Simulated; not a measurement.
Energy profile

The step: C₂H₈Si (C[SiH2]C) + H₂S → CH₆SSi ([CH3][SiH2][SH]) + CH₄; bonds formed: Si1–S7, C2–H6; bonds broken: Si1–C2, H6–S7 (atoms numbered as in the saddle structure below).

```xyz
14
angstrom
Si -0.6265 -0.1221 -0.4478
C 0.8485 -1.3667 0.5311
H -0.4795 -1.1639 -1.5276
H -2.0251 -0.3392 -0.0156
C -0.0067 1.4340 -1.2598
H 0.3478 -0.2950 1.0533
S -0.4057 1.1787 1.7888
H 1.4005 -1.3914 1.4783
H 1.5707 -1.3053 -0.2813
H 0.2455 -2.2718 0.4659
H 0.0020 1.3199 -2.3462
H 1.0139 1.6436 -0.9274
H -0.6224 2.2865 -0.9702
H -1.2629 0.3928 2.4585
```

Electronic energies by CCSD(T) at an estimated basis limit (MP2 extrapolated from triple and quadruple zeta, plus CCSD(T) − MP2 in triple zeta), on PBE0-D4/def2-TZVP structures; C2H10SSi, singlet; no counterpoise correction. Program: an electronic-structure code. Basis: def2-TZVPP and def2-QZVPP. Cores are frozen in the correlated methods. Extrapolation: Hartree–Fock as exp(−7.88 √X), correlation as X^−2.97.

Question: Give the profile in kcal/mol, counted from the separated reactants. (To be estimated.)

Answer: Computed:
| point | kcal/mol |
| --- | --- |
| separated: C2H8Si (linked as [CH3][SiH2][CH3]; Si1, C2, H3, H4, C5, H8, H9, H10, H11, H12, H13; singlet) + H2S (H6, S7, H14; singlet) | 0.00 |
| start structure | -1.94 |
| saddle | 53.09 |
| end structure | -17.11 |
| separated: CH6SSi (linked as [CH3][SiH2][SH]; Si1, H3, H4, C5, S7, H11, H12, H13, H14; singlet) + CH4 (C2, H6, H8, H9, H10; singlet) | -15.85 |

The T1 diagnostic stays at or below 0.011.

For scale, one of the runs: CCSD(T)/def2-TZVPP, 286 basis functions, launched by `dft run in.yaml --threads 8 --pin off --events-out ev --progress --plain --max-ram 19148MiB`. Hardware: 8 CPU threads of an Arm Neoverse V2, shared host. Wall time 91 s; peak host memory 8.3 GiB.
